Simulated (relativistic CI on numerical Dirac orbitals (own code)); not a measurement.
**Md²⁺: 5d photoemission**

Computed with this model: Dirac-Coulomb-Breit CI, orbitals from a KLI potential per configuration, model QED (radiative potential, 1s self-energy scaled to tabulated hydrogen-like ionisation energies), valence Slater integrals scaled by 0.8, multiplet model of photoemission in the sudden approximation; configurations [Rn] 5f13 → [Xe] 4f14 5d9 5f13 6s2 6p6; 80 K; Lorentzian 1.12 eV and Gaussian 0.6 eV FWHM. Energies are those of the free ion, without screening or charge transfer. The energies are binding energies and can lie tens of eV above those of solids. S is read from ⟨S²⟩ = S(S + 1).

free ion: ground-state S = 0.50, centroid 171.04 eV. Peaks (eV, height): 161.2 (100), 164.2 (40), 165.6 (52), 168.4 (87), 180.2 (76), 183.6 (64).

Strongest unbroadened transitions for free ion:

```tsv
Energy (eV)	Relative strength
161.04	100.0
161.95	66.5
164.17	31.6
165.56	31.8
165.81	17.6
165.90	5.1
167.79	6.9
167.97	37.6
168.40	11.7
168.52	62.5
169.61	11.0
178.34	2.7
179.88	64.1
180.68	50.7
180.77	1.9
181.76	36.5
183.64	74.9
184.56	1.7
```
